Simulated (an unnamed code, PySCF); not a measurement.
Donor–acceptor adduct: BFH2 (SMILES BF) (first 4 atoms) with H2O (SMILES O); geometry from B3LYP-D3(BJ)/def2-TZVP, rigid monomers moved along the line of their centres of mass till B1···O5 is 2.46 Å.
(charge 0, multiplicity 1):
```xyz
7

B     -0.321     0.543     1.322
F     -0.586    -0.692     0.776
H      0.714     1.048     0.981
H     -1.281     1.233     1.531
O      0.295     0.180     3.678
H      1.040    -0.438     3.652
H     -0.453    -0.298     4.064
```

Counterpoise-corrected where a basis set is named; no monomer relaxation. Rows marked so take none.

Cores are frozen in the correlated methods. CBS(a, b) extrapolates the correlation energy as X⁻³ and adds the Hartree–Fock energy of set b. Rows in 6-31G* carry no dispersion term and start afresh at each structure (6-31G* with six Cartesian d functions). MP2/6-31G* freezes PySCF's default core.

Run with the unnamed code; PySCF for 6-31G* rows, the dispersion terms.

| level | interaction energy (kcal/mol) |
|---|---|
| B3LYP-D3(BJ)/def2-TZVPPD | -8.88 |
| PBE0-D4/def2-TZVPPD | -9.34 |
| M06-2X/6-31G* (no counterpoise) | -12.64 |
| wB97X-V/def2-TZVPPD | -8.97 |
| wB97M-V/def2-TZVPPD | -9.15 |
| MP2/6-31G* (no counterpoise) | (withheld) |
| MP2/aug-cc-pVDZ | (withheld) |
| MP2/aug-cc-pVTZ | -8.46 |
| CCSD(T)/CBS(aug-cc-pVDZ, aug-cc-pVTZ) | -8.62 |

Question: Complete the blanks.

Answer: 
- MP2/6-31G* (no counterpoise), interaction energy (kcal/mol): -11.79
- MP2/aug-cc-pVDZ, interaction energy (kcal/mol): -8.11
